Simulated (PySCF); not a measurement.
NICS in isomers of C7H12N2.

Probes without a nucleus sit at each ring's centroid and 1 Å off its mean plane on both sides; NICS is minus the shielding there, NICSzz its component along the normal. Level: GIAO PBE0/pcSseg-1 (PySCF, non-relativistic, gas phase) on the GFN2-xTB geometries, one conformer each. Atom numbers follow the mapped SMILES.

**Question.** Order these rings by mean NICS(1)zz, lowest (most negative) first (ppm).
A. ring C5–C6–N7–N8–C9 in `[CH3:1][C:2]([CH3:3])([CH3:4])[c:5]1[cH:6][n:7][nH:8][cH:9]1`
B. ring N3–N4–C5–C7–C8 in `[CH3:1][CH2:2][n:3]1[n:4][c:5]([CH3:6])[cH:7][c:8]1[CH3:9]`
C. ring N3–C4–C5–C6–N7 in `[CH2:1]=[CH:2][N:3]1[CH2:4][CH2:5][CH2:6][N:7]1[CH:8]=[CH2:9]`
D. ring C3–C6–C7 in `[H]/[N:1]=[CH:2]\[C@:3]1([CH2:4][NH2:5])[CH2:6][C:7]12[CH2:8][CH2:9]2`

**Answer.** A (-31.4), B (-27.1), D (-19.4), C (-5.2).

| SMILES | ring | NICS(0) | NICS(1) | NICS(1)zz | HOMA | rms pucker (Å) | ring atoms with four or more neighbours |
| --- | --- | --- | --- | --- | --- | --- | --- |
| CC(C)(C)c1cn[nH]c1 | 5-membered ring with 2 N; formal bonds all aromatic | -14.1 | -12.3 | -31.4 | 0.96 | 0.00 | 0 |
| CCn1nc(C)cc1C | 5-membered ring with 2 N; formal bonds all aromatic | -11.9 | -11.1 | -27.1 | 0.95 | 0.00 | 0 |
| [H]/N=C\[C@]1(CN)CC12CC2 | 3-membered carbocycle; formal bonds all single | -39.6 | -6.7 | -19.4 | – | 0.00 | 3 |
| C=CN1CCCN1C=C | 5-membered ring with 2 N; formal bonds all single | -8.9 | -4.1 | -5.2 | – | 0.16 | 3 |

NICS(0) gives another order. The isotropic NICS(1) gives the same order. HOMA uses Krygowski's 1993 parameters; it is left out where a ring has a four-coordinate atom, a triple bond, no multiple bond or a kind of bond without parameters. NICS(1) and NICS(1)zz are means over the two faces.

Time and hardware: 4 timed runs behind this (PBE0/pcSseg-1 NMR shielding; inputs of 21 atoms) needed 30 to 50 s of wall time each, on one thread of various Arm Neoverse and Intel Xeon processors. The hosts were shared with other jobs.
